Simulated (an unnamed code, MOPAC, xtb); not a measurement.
Diatomic AsF, multiplicity 3 (the spin of the measured ground state). No spin–orbit coupling. As is treated without relativity.

Seven points along R, fitted to fifth degree in 1/R; most abundant isotopes. Runs in def2 and cc sets follow the lowest solution found near the PBE0 minimum.

The values were computed with the unnamed code (Gaussian basis) for Hartree–Fock, density functionals and correlated methods; MOPAC for AM1, PM3, PM6, PM7 (differences of heats of formation); xtb for the GFN methods. Values without a source in brackets are computed. The GFN methods have no spin term and hold the electronic entropy of 300 K.

```tsv
level	r_e (Å)	ω_e (cm⁻¹)	ω_e x_e (cm⁻¹)	B_e (cm⁻¹)	D_e (eV)	dipole (D)
AM1	1.693	892	4.6	0.388	-	-
PM3	1.687	785	2.5	0.391	-	-
PM6	1.745	663	1.5	0.365	-	-
PM7	1.692	614	1.2	0.389	-	-
GFN1-xTB	1.774	540	0.32	0.353	-	-
GFN2-xTB	1.794	481	0.72	0.346	-	-
SVWN5/def2-TZVPP	1.739	692	3.1	0.368	5.52	1.49
PBE/def2-TZVPP	1.768	654	3.1	0.356	4.62	1.61
r2SCAN/def2-TZVPP	1.744	689	3.2	0.366	4.33	1.52
B97M-V/def2-TZVPP	1.739	688	3.3	0.368	4.37	1.57
B3LYP/def2-TZVPP	1.756	672	3.1	0.361	4.34	1.77
PBE0/def2-TZVPP	1.741	695	3.1	0.367	4.20	1.65
BHLYP/def2-TZVPP	1.730	712	3.2	0.371	3.88	1.81
CAM-B3LYP/def2-TZVPP	1.742	696	3.1	0.366	4.40	1.77
wB97X-V/def2-TZVPP	1.741	703	3.0	0.367	4.42	1.69
wB97M-V/def2-TZVPP	1.746	694	3.0	0.365	4.30	1.76
B2PLYP/def2-TZVPP	1.750	681	3.1	0.363	4.25	-
CCSD/def2-TZVPP	1.737	707	3.0	0.369	3.79	-
CCSD/def2-QZVPP	1.729	712	3.2	0.372	3.97	-
CCSD(T)/def2-TZVPP	1.743	694	3.1	0.366	3.95	-
CCSD(T)/def2-QZVPP	1.736	698	3.2	0.369	4.14	-
CCSD(T)/CBS(def2-TZVPP, def2-QZVPP)	1.733	702	3.3	0.370	-	-
```

D_e counts from each atom's lowest state at the same level, without counterpoise or zero-point energy.

Correlated levels freeze the inner cores; with def2 sets outer-core shells near the valence are correlated too. CBS(a, b) extrapolates the correlation energy as X⁻³ and adds the Hartree–Fock energy of set b. The state that AM1, PM3, PM6, PM7 reach isn't checked; PM7 holds dispersion and hydrogen-bond terms.

Measured for the ground state: r_e 1.736 Å [NIST CCCBDB].

The unnamed code is a first-principles code.
